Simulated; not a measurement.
## Ligand exchange: C3H7I + BH(CH3)I → C2H4I2 + BH(CH3)2

Species: C3H7I (1-iodopropane) `CCCI`, singlet; BH(CH3)I, singlet; C2H4I2 (1,2-diiodoethane) `ICCI`, singlet; BH(CH3)2, singlet. The partners trade CH3 for I: C–CH3 and B–I bonds give way to C–I and B–CH3.

Shapes, held fixed at every level: PBE0-D4/def2-TZVP. Flexible molecules stand in one conformer, not always the lowest. Programs: an electronic-structure code. Electronic energies: no zero-point or thermal term.

Q: Estimate ΔE of this reaction.

A: The highest level, CCSD(T)/def2-TZVPP, gives ΔE = +73.1 kJ/mol; the levels span +67.4 to +74.3. The column of differences is taken from that level and isn't an error. No measured value is set beside it here. For atoms past krypton def2 sets carry core potentials with scalar relativity. Correlated rows may include outer-core shells of I, which these sets cover unevenly. Core time is wall time times threads, on shared x86 and Arm servers, and rough.

```tsv
level	kind	ΔE (kJ/mol)	less CCSD(T)/def2-TZVPP	core time (sum over the molecules)
HF/def2-TZVPP	Hartree–Fock	+73.3	+0.2	–
PBE-D4/def2-TZVPP	GGA	+67.4	-5.7	20 s
r2SCAN-D4/def2-TZVPP	meta-GGA	+69.3	-3.8	35 s
wB97M-V/def2-TZVPP	range-separated hybrid	+69.8	-3.3	84 s
B2PLYP/def2-TZVPP	double hybrid	+68.0	-5.1	49 s
MP2/def2-TZVPP	perturbation theory	+74.3	+1.2	–
CCSD(T)/def2-TZVPP	coupled cluster or CI	+73.1	0.0	9.5 min
```

Time and hardware: 24 timed runs behind this (inputs of 7 to 11 atoms) took 1.3 s to 3 min of wall time each (median 5.5 s), on 1 to 4 threads of various Arm Neoverse and Intel Xeon processors (where recorded). Some hosts were shared, and the program was a development build.
